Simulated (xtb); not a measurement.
Someone meant to run GFN2-xTB (xtb) on HKO, singlet, geometry from GFN2-xTB (such geometries of metal compounds can be far from the true shape), atoms displaced at random by about 0.06 Å a coordinate.

Input for xtb:
```
$ xtb mol.xyz --gfn 2 --chrg 0 --uhf 0 --opt --iterations 3 --json

# file mol.xyz
3

K     -0.50410169    -0.14356338    -0.45917451
O      1.04964070     0.49960065     0.80259241
H      1.43854160     1.39489028     1.26401341
```

What the program printed (banner, timings and long lists left out):

```
          :  PC potential                    false          :
          :  electronic temp.          300.0000000     K    :
          :  accuracy                    1.0000000          :
          :  -> integral cutoff          0.2500000E+02      :
          :  -> integral neglect         0.1000000E-07      :
          :  -> SCF convergence          0.1000000E-05 Eh   :
          :  -> wf. convergence          0.1000000E-03 e    :
          :  Broyden damping             0.4000000          :
          :  net charge                          0          :
          :  unpaired electrons                  0          :
          ...................................................

 iter      E             dE          RMSdq      gap      omega  full diag
   1     -4.3634939 -0.436349E+01  0.134E+01    0.16       0.0  T
   2     -4.6887240 -0.325230E+00  0.882E+00    7.73       1.0  T
   3     -4.7136641 -0.249401E-01  0.632E+00    4.93       1.0  T

   *** convergence criteria cannot be satisfied within 3 iterations ***

         #    Occupation            Energy/Eh            Energy/eV
      -------------------------------------------------------------
         1        2.0000           -0.6010910             -16.3565
         2        2.0000           -0.4781483             -13.0111
         3        2.0000           -0.3881794             -10.5629
         4        2.0000           -0.3864622             -10.5162 (HOMO)
         5                         -0.2054414              -5.5903 (LUMO)
         6                         -0.0728441              -1.9822
         7                         -0.0658633              -1.7922
ERROR STOP

Error termination. Backtrace:
         8                         -0.0186575              -0.5077
         9                          0.1555474               4.2327
      -------------------------------------------------------------
                  HL-Gap            0.1810208 Eh            4.9258 eV
             Fermi-level           -0.2959518 Eh           -8.0533 eV

########################################################################
[ERROR] Program stopped due to fatal error
-3- Single point calculation terminated
-2- xtb_calculator_singlepoint: Electronic structure method terminated
-1- scf: Self consistent charge iterator did not converge
########################################################################

abnormal termination of xtb
```

### Question
Find the mistake and give the fix.

### Answer
--iterations 3 is too few SCF cycles. The run doesn't converge: `-1- scf: Self consistent charge iterator did not converge`. Mend: leave the default.
```diff
-$ xtb mol.xyz --gfn 2 --chrg 0 --uhf 0 --opt --iterations 3 --json
+$ xtb mol.xyz --gfn 2 --chrg 0 --uhf 0 --opt --json
```
The mended run converges to -4.75491 Eh.
